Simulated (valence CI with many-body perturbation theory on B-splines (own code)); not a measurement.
Sensitivity of CI+MBPT for Ra48+

Computed by valence CI with perturbative core correlation (CI+MBPT): four valence electrons over a frozen Dirac-Fock core [Kr], radial functions for each j: 6 s, 6 p, 5 d, 5 f, 1 g, with the one-electron correlation potential Σ1 (screened to all orders), the two-electron term Σ2, the three-electron term Σ3, Breit, model QED; selected single and double excitations, second order for the rest, scaled by the run's own slope (own B-spline code, finite nucleus).

The last digits are not significant, and no measured levels were compared; by estimate large intervals hold to a few tenths of a per cent, small ones and those within an open d or f shell to about a per cent. Only levels of the ground parity were solved; by the run's estimate the other parity begins above the list, which can be wrong where configurations are misplaced.

The reference run has the lowest level (4d3/2^4) J=0 and an ionisation energy of 2663.64 eV. Its largest variational space holds 9039 state functions.

Levels are named by their leading jj configuration (3d3/2^4 stands for four electrons in 3d with j = 3/2), which in mixed levels can hold well under half, so a name can repeat and another be missing. Letters in brackets count levels of one name in rising energy.

Changed runs:
A. size limit of the variational space 10000 → 3000
B. logarithmic knot step 0.27 → 0.4; scale of Σ1 1 → 0; scale of Σ2 1 → 0; three-electron term on → off
C. hole-hole ladder in Σ2 on → off
D. start configuration 4d4 → 5d4 (bad on purpose)

Excitation energies of the reference run in cm⁻¹, and shifts in cm⁻¹:

```
                    Level  Reference     A      B      C
      (4d3/2^3 4d5/2) J=1     333724  -3.7  -2682  -2720
      (4d3/2^3 4d5/2) J=4     385462   -11  +1491  -3842
      (4d3/2^3 4d5/2) J=2     396631   -19   +294  -1896
      (4d3/2^3 4d5/2) J=3     409001   -12  +1842  -2515
(4d3/2^2 4d5/2^2) J=2 [a]     703252   -12  -3667  -3812
(4d3/2^2 4d5/2^2) J=0 [a]     703495     0  -4486  -2654
(4d3/2^2 4d5/2^2) J=4 [a]     718086  -9.0  -2120  -5596
(4d3/2^2 4d5/2^2) J=3 [a]     723102   -15  -1631  -4826
    (4d3/2^2 4d5/2^2) J=5     741341   -11   +692  -6826
    (4d3/2^2 4d5/2^2) J=6     756218  -2.1  +1953  -8030
    (4d3/2^2 4d5/2^2) J=1     759163  -4.5  -1385  -2394
(4d3/2^2 4d5/2^2) J=3 [b]     771050   -22   +713  -3415
   Ionisation energy (eV)    2663.64     0  -5.61  -0.65
```

Run D: It gave no result: the start configuration must fill the lowest shells above the core. The program said: "5d is not the lowest shell of its kind above the core".

Run times: 4 of the runs behind this took 20 to 26 s of wall time each, on one thread of Intel Xeon 6975P-C (Granite Rapids). The hosts were shared with other jobs, which can slow a run.
